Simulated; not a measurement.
Md46+, configuration [Kr] 4d10 4f9 (the NIST ground configuration). All-electron calculation, Dirac Kohn-Sham, PBE, spin-unpolarised, spherical densities, point nucleus; open shells are shared between the two j in proportion to 2j + 1. Program: a radial shooting solver on a logarithmic mesh with Libxc functionals.

Unscreened Slater integrals over Kohn-Sham orbitals (hartree). Large and small components are both included.

\begin{tabular}{lr}
integral & value \\ \hline
F0(4f7/2,4f7/2) & 3.2793 \\
F2(4f7/2,4f7/2) & 1.7508 \\
F4(4f7/2,4f7/2) & 1.1462 \\
F6(4f7/2,4f7/2) & 0.83979 \\
F0(4f7/2,4f5/2) & 3.3038 \\
F2(4f7/2,4f5/2) & 1.7597 \\
F4(4f7/2,4f5/2) & 1.1510 \\
G2(4f7/2,4f5/2) & 1.7356 \\
G4(4f7/2,4f5/2) & 1.1359 \\
G6(4f7/2,4f5/2) & 0.83218 \\
F0(4f7/2,4d5/2) & 3.1154 \\
F2(4f7/2,4d5/2) & 1.5481 \\
F4(4f7/2,4d5/2) & 1.0036 \\
G1(4f7/2,4d5/2) & 1.5707 \\
G3(4f7/2,4d5/2) & 1.0877 \\
G5(4f7/2,4d5/2) & 0.80024 \\
F0(4f7/2,4d3/2) & 3.1702 \\
F2(4f7/2,4d3/2) & 1.5859 \\
G3(4f7/2,4d3/2) & 1.1281 \\
G5(4f7/2,4d3/2) & 0.82652 \\
F0(4f5/2,4f5/2) & 3.3291 \\
F2(4f5/2,4f5/2) & 1.7696 \\
F4(4f5/2,4f5/2) & 1.1566 \\
F0(4f5/2,4d5/2) & 3.1359 \\
F2(4f5/2,4d5/2) & 1.5470 \\
F4(4f5/2,4d5/2) & 0.99923 \\
G1(4f5/2,4d5/2) & 1.5477 \\
G3(4f5/2,4d5/2) & 1.0723 \\
G5(4f5/2,4d5/2) & 0.78905 \\
F0(4f5/2,4d3/2) & 3.1920 \\
F2(4f5/2,4d3/2) & 1.5863 \\
G1(4f5/2,4d3/2) & 1.6463 \\
G3(4f5/2,4d3/2) & 1.1297 \\
F0(4d5/2,4d5/2) & 3.0263 \\
F2(4d5/2,4d5/2) & 1.5388 \\
F4(4d5/2,4d5/2) & 1.0453 \\
F0(4d5/2,4d3/2) & 3.0739 \\
F2(4d5/2,4d3/2) & 1.5566 \\
G2(4d5/2,4d3/2) & 1.5404 \\
G4(4d5/2,4d3/2) & 1.0470 \\
F0(4d3/2,4d3/2) & 3.1249 \\
F2(4d3/2,4d3/2) & 1.5803 \\
\end{tabular}

The run behind this took 0.13 s of wall time on one thread (processor not recorded).
